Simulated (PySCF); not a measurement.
**Bonding in `C=C[Si@](O)(C#N)[SiH]([SiH3])[SiH3]`**

Species: C3H11NOSi4.
Atom-mapped SMILES: `[CH2:1]=[CH:2][Si@:3]([OH:4])([C:5]#[N:6])[SiH:7]([SiH3:8])[SiH3:9]` (hydrogens: H10, H11 on C1; H12 on C2; H13 on O4; H14 on Si7; H15, H16, H17 on Si8; H18, H19, H20 on Si9)

Geometry (GFN2-xTB, Å), atoms numbered from 1 in this order:
```xyz
20
C3H11NOSi4 angstrom
C     -3.4417   -0.8788   -0.2744
C     -2.6081    0.1304   -0.0700
Si    -0.8629   -0.0485    0.6286
O     -0.6623   -1.4560    1.4331
C     -0.8095    1.3574    1.8769
N     -0.7119    2.2383    2.6042
Si     1.0003   -0.0152   -0.7639
Si     1.8568    2.1443   -0.9616
Si     2.5547   -1.6563   -0.1858
H     -3.1792   -1.8926   -0.0127
H     -4.4211   -0.7470   -0.7085
H     -2.9219    1.1246   -0.3647
H     -1.2794   -1.7754    2.0879
H      0.4473   -0.3719   -2.0978
H      2.1193    2.5015   -2.3571
H      3.1353    2.2756   -0.2592
H      0.9575    3.1682   -0.4270
H      1.9990   -2.7554    0.6032
H      3.6388   -1.0668    0.6081
H      3.1839   -2.2656   -1.3624
```

Bond orders from the PBE0/pcSseg-1 density (PySCF). Geometry: GFN2-xTB, one conformer, isolated molecule. GFN2-xTB frequencies show an imaginary mode (36i cm⁻¹), so this geometry is no minimum at that level.

(1) How far do the computed orders between heavy atoms stray from the drawn ones?

(2) Give the Mayer order of every bond, beside its length.

Results:

(1) The largest departure is 0.244, at Si3–C5 (drawn single, 0.756). Drawn single, order below 0.88: C2–Si3 (0.864), Si3–C5 (0.756), Si3–Si7 (0.835), Si7–Si8 (0.857) and Si7–Si9 (0.869).

(2) 
```
   bond  drawn as  length (Å)  Mayer order
  C1–C2    double       1.325        1.989
 C2–Si3    single       1.888        0.864
 Si3–O4    single       1.634        1.052
 Si3–C5    single       1.881        0.756
  C5–N6    triple       1.146        2.917
Si3–Si7    single       2.326        0.835
Si7–Si8    single       2.332        0.857
Si7–Si9    single       2.333        0.869
 C1–H10    single       1.079        0.955
 C1–H11    single       1.079        0.951
 C2–H12    single       1.083        0.934
 O4–H13    single       0.955        0.923
Si7–H14    single       1.487        0.926
Si8–H15    single       1.464        0.934
Si8–H16    single       1.465        0.936
Si8–H17    single       1.464        0.942
Si9–H18    single       1.463        0.943
Si9–H19    single       1.467        0.933
Si9–H20    single       1.467        0.932
```

By pair of heavy elements: C–Si: lowest Si3–C5 (0.756, 1.881 Å), highest C2–Si3 (0.864, 1.888 Å); in 1 of the 1 pairs the longer bond (by over 0.003 Å) has the higher order (by 0.02 or more). Si–Si: lowest Si3–Si7 (0.835, 2.326 Å), highest Si7–Si9 (0.869, 2.333 Å); in 2 of the 3 pairs the longer bond (by over 0.003 Å) has the higher order (by 0.02 or more).

Q: Sum the orders of all bonds at each heavy atom with more than one neighbour and set the sums beside the valence in the SMILES.

A: C1 3.895 (drawn 4), C2 3.787 (drawn 4), Si3 3.507 (drawn 4), O4 1.975 (drawn 2), C5 3.673 (drawn 4), Si7 3.487 (drawn 4), Si8 3.669 (drawn 4), Si9 3.677 (drawn 4). Orders between atoms that aren't bonded are not in these sums.

The Mayer order sums products of elements of PS (density times overlap matrix) between the two atoms' basis functions, so it depends on the basis set.

Cost: the PBE0/pcSseg-1 NMR shielding run behind this (20 atoms in its input) needed 2.1 min on one thread of Arm Neoverse N1, with a peak memory of 1.1 GiB. The host was shared, so the time is rough.
